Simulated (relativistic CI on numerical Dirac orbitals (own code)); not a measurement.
Radial Dirac CI calculation of C III.

Command:

```sh
python run_levels.py task.json out
```

Input:

```
atom C  Z=6  charge=2  electrons=4
nucleus A=12  rms_radius_fm=2.4702
hamiltonian dirac-coulomb  breit=on  qed=off  c_scale=1
orbitals kli  potential=per-configuration
slater_scale 1
correlation none
mixing on
grid step=0.0125 r_max=24.9
scf mixing=0.4 start=green max_iterations=150 tolerance=2e-08 node_fill=0.2
configurations
  [He] 2s2
  [He] 2s 2p
  [He] 2p2
end
```

Output:

```
SCF 1: [He] 2s2
 iter      energy (Ha)   residual   last orbital (Ha)
    1       -36.230847   6.07e-01     -2.10138
    2       -36.370395   3.35e-01     -1.89261
    3       -36.423995   4.33e-03     -1.67877
    4       -36.424053   2.93e-03     -1.68134
    5       -36.423964   3.03e-05     -1.67944
    6       -36.423964   5.54e-06     -1.67945
    7       -36.423965   2.77e-07     -1.67945
    8       -36.423965   5.02e-09     -1.67945
SCF 2: [He] 2s 2p
 iter      energy (Ha)   residual   last orbital (Ha)
    1       -35.931175   6.07e-01     -1.87506
    2       -36.112923   3.30e-01     -1.65216
    3       -36.180572   1.22e-02     -1.45634
    4       -36.180511   2.02e-03     -1.44651
    5       -36.180483   5.13e-05     -1.44334
    6       -36.180482   1.75e-05     -1.44332
    7       -36.180483   9.18e-07     -1.44335
    8       -36.180483   2.91e-08     -1.44335
    9       -36.180483   6.75e-09     -1.44335
SCF 3: [He] 2p2
 iter      energy (Ha)   residual   last orbital (Ha)
    1       -35.484602   6.50e-01     -1.87506
    2       -35.730796   3.42e-01     -1.61126
    3       -35.818485   6.79e-03     -1.38547
    4       -35.818553   3.14e-03     -1.39208
    5       -35.818535   5.58e-05     -1.39153
    6       -35.818535   2.19e-05     -1.39150
    7       -35.818535   7.28e-07     -1.39149
    8       -35.818535   2.98e-08     -1.39149
    9       -35.818535   1.63e-08     -1.39149
orbital energies (Ha): 1s -11.6330  2s -1.6795
configuration averages (Ha): Dirac-Coulomb, Breit, QED
  2s2                            -36.423965    0.002686    0.000000
  2s 2p                          -36.180483    0.002659    0.000000
  2p2                            -35.818535    0.002641    0.000000
levels: no., configuration, term, J, E (cm-1), weight
   1 2s2                    1S   0                0.0  0.92
   2 2s 2p                  3P*  0            53145.5  1.00
   3 2s 2p                  3P*  1            53167.7  1.00
   4 2s 2p                  3P*  2            53221.9  1.00
   5 2s 2p                  1P*  1           113765.3  1.00
   6 2p2                    3P   0           139291.4  1.00
   7 2p2                    3P   1           139318.9  1.00
   8 2p2                    3P   2           139362.9  1.00
   9 2p2                    1D   2           156194.6  1.00
  10 2p2                    1S   0           196401.9  0.92
lowest total energy -36.489208 Ha
end: converged
```

Against the reference input this run has: QED terms off, node fill of the KLI weights 0.2. The reference run ends at -36.488334 Ha with Breit and QED terms.

With so few configurations and no correlation, terms lie too far apart (by 10 to 50 % or more near neutrality), their order can be wrong, and levels of other configurations are missing.
